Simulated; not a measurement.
`C/N=C\[Se]C` + `[SiH3]S` → `C[Se][SiH2]S` + `C=NC`  (formal exchange of groups at the Se–C bond)

Computed with an electronic-structure code on PBE0-D4/def2-TZVP structures; ΔE is electronic, products minus reactants. CCSD(T)/CBS adds triple-zeta CCSD(T) − MP2 to the extrapolated MP2 energy (def2 sets, frozen cores). Functionals use def2-TZVPP. For Se outer-core shells are correlated without core-valence functions, which leaves a few kJ/mol of doubt a bond. Scalar relativity is left out up to krypton. One conformer a species, not always the lowest.

CCSD(T)/CBS gives -84.4 kJ/mol.

Task: Another level gave -77.6 kJ/mol. Which?
A. ωB97X-V/def2-TZVPP
B. HF/def2-TZVPP
C. PBE/def2-TZVPP
D. B2PLYP/def2-TZVPP

Result: D. B2PLYP -77.6, HF/def2-TZVPP -93.8, ωB97X-V -82.4, PBE -72.2 kJ/mol.

Largest T1 diagnostic among the species: 0.012.

In def2-TZVPP, CCSD(T) changes the Hartree–Fock value by +15.0 kJ/mol (the triples alone add +3.4 kJ/mol) and MP2 changes it by +15.2 kJ/mol. From PBE to PBE0 (25 % exact exchange), in def2-TZVPP and without D4, ΔE moves by −8.6 kJ/mol.

CCSD(T)/CBS has its own doubt, a few kJ/mol and more with outer-core shells, so smaller differences from it don't rank the levels.

Wall times of runs on species here (6 to 12 atoms): PBE0-D4/def2-TZVPP single point (4 runs), 1.4 to 4.3 s each; CCSD(T)/def2-TZVPP single point (4 runs), 8 s to 2.9 min each. They ran on 2 to 4 threads of AMD EPYC 9R45 or Arm Neoverse V1 (where recorded). Some hosts were shared, and the program was a development build.
